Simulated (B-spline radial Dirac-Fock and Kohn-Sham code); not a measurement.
Electron momentum distribution of Fm⁸⁵⁺: Compton profiles

System: fermium as Fm⁸⁵⁺, 1s2 2s2 2p6 3s2 3p3.

Calculated with a radial B-spline solver, using the impulse approximation on Dirac-Fock orbitals of the configuration average with a finite nucleus. pz is in atomic units of momentum; subshell profiles are per electron, for a selection of subshells; open shells are spread over both j values by their weights.

```
 pz   J total  J 1s1/2   J 3s1/2   J 3p1/2   J 3p3/2
  0    0.3175  0.00646    0.0468    0.0274    0.0306
0.8    0.3168  0.00646    0.0465    0.0274    0.0306
  1    0.3164  0.00646    0.0463    0.0274    0.0306
1.2    0.3159  0.00646    0.0461    0.0274    0.0306
1.4    0.3153  0.00646    0.0458    0.0274    0.0306
1.6    0.3146  0.00646    0.0455    0.0274    0.0306
1.8    0.3139  0.00646    0.0452    0.0274    0.0306
  2    0.3130  0.00646    0.0448    0.0274    0.0306
2.5    0.3105  0.00645    0.0437    0.0273    0.0305
  3    0.3075  0.00645    0.0424    0.0273    0.0305
  4    0.2999  0.00644    0.0392    0.0272    0.0303
  5    0.2906  0.00643    0.0356    0.0270    0.0299
  7    0.2677  0.00640    0.0274    0.0260    0.0283
 10    0.2278  0.00633    0.0162    0.0230    0.0237
 15    0.1657  0.00616   0.00605    0.0149    0.0131
 20    0.1236  0.00594   0.00418   0.00730   0.00528
 30   0.07756  0.00537   0.00331   0.00151   0.00170
 40   0.04883  0.00471   0.00129   0.00116   0.00157
 60   0.02007  0.00338  0.000159  0.000751  0.000596
100  0.005610  0.00154  0.000110  0.000139  5.36e-05
```

J(0) = 0.3175. The 3s1/2 subshell gives the largest part, 29 %.

Mean momentum ⟨p⟩ by subshell (a.u.): 1s1/2 132, 2s1/2 47.5, 2p1/2 60.8, 2p3/2 46.3, 3s1/2 25.0, 3p1/2 29.5, 3p3/2 25.2.
